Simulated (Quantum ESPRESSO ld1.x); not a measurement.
Cu V, configuration [Ne] 3s2 3p5.75 3d7 4d0.25 (fractional occupations, a model configuration).

Calculated with ld1.x of Quantum ESPRESSO 7.5: non-relativistic Kohn-Sham, LDA (Slater exchange, VWN5 correlation), spin-polarised, spherical densities, point nucleus; open shells are filled with parallel spins first.

Energy parts (hartree):
total: -1632.0628
kinetic: 1630.4151
electron-nucleus: -3842.3532
Hartree: 641.9681
exchange-correlation: -62.0927

Orbitals (lengths in bohr, moments of r in powers of bohr; r(90%) holds 90 % of the orbital's charge):
orbital  occ.  eigenvalue (hartree)   <1/r>     <r^2>      <r>  r(90%)
1s up       1              -323.593   28.47  0.003762  0.05298  0.0943
1s down     1              -323.586   28.47  0.003762  0.05298  0.0943
2s up       1              -41.0072   6.177   0.06745   0.2392   0.370
2s down     1              -40.9158   6.185   0.06729   0.2390   0.369
2p up       3              -36.3364   6.148   0.05309   0.2081   0.340
2p down     3              -36.2644   6.155   0.05292   0.2078   0.339
3s up       1              -6.79737   2.004    0.5750   0.7069    1.05
3s down     1              -6.63953   1.995    0.5800   0.7097    1.06
3p up       3              -5.32783   1.893    0.6174   0.7257    1.11
3p down  2.75              -5.17257   1.881    0.6253   0.7301    1.12
3d up       5              -2.82188   1.623    0.7668   0.7862    1.30
3d down     2              -2.67086   1.603    0.7984   0.8004    1.33
4d up    0.25              -0.96867  0.4853     8.471    2.726    4.02
4d down     0              -0.92983  0.4750     8.930    2.798    4.13

The highest occupied level is 4d up at -26.359 eV. The density falls to 0.001 e/bohr^3 at r = 2.93 bohr. Virial ratio -V/T = 2.00101. Summed over all electrons, <r^2> = 12.74 bohr^2, which gives a Langevin (diamagnetic) susceptibility term of -10.1 x 10^-6 cm^3/mol. Spin moment in Bohr magnetons: 3.5.

The calculation behind this needed 0.62 s of wall time on one thread (processor not recorded).
